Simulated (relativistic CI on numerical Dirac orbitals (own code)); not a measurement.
Computed by Dirac-Coulomb-Breit CI, separate exchange-only KLI orbitals for each configuration, model QED, unscaled Slater integrals (own radial code, finite nucleus).

The strongest absorption lines from the ground level of an ion, among the configurations computed and to levels below about 3840 eV (vacuum wavelength in Å, gf): 3.3257 (1), 3.3281 (0.61), 9.0217 (0.99), 9.3529 (0.98), 20.007 (0.4), 20.055 (0.83), 20.157 (0.95), 20.165 (0.48).

**Question.** Which ion is it?
A. Au LX
B. Pa LXX
C. Bk LXXVIII
D. Pa LXXII

**Answer.** D. Pa LXXII has 20 electrons and the ground level 3s2 3p6 3d2 3F_2; the strongest line goes to 3s2 3p5 3d2 4s 3G°_3. The pattern of lines fixes the number of electrons, and along that sequence the line energies rise steadily with the charge (about as its square where n changes within one kind of shell, about linearly where n is kept but much faster in heavy ions where fine structure, which grows about as Z⁴, sets the gap, and irregularly where shells cross), which fixes Z. Configurations outside the model, such as inner-shell arrays, can give stronger lines. At this charge energies of transitions that change n are usually good to better than 1 %, and those within a shell (Δn = 0) to a few per cent.

LS names give the leading component of a level, which can be under half, so a name can repeat, a term be missing and a line seem to break the LS rules.

The calculation behind this took 0.89 s of wall time on one thread of Intel Xeon 6975P-C (Granite Rapids). The host was shared, so the time is rough.
